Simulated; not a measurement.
The gradient vanishes at this geometry of silanone (point group C2v).

```xyz
4

Si    -0.0056     0.0323     0.0001
O     -0.2696     1.5406     0.0091
H     -1.0633    -0.9965    -0.0253
H      1.3386    -0.5764     0.0161
```
Charge 0, spin multiplicity 1.

Question: A frequency calculation with frozen-core MP2/def2-TZVP, restricted follows. What does it show?

Answer: Minimum. Harmonic wavenumbers (cm⁻¹): 692, 719, 1030, 1200, 2301, 2312.
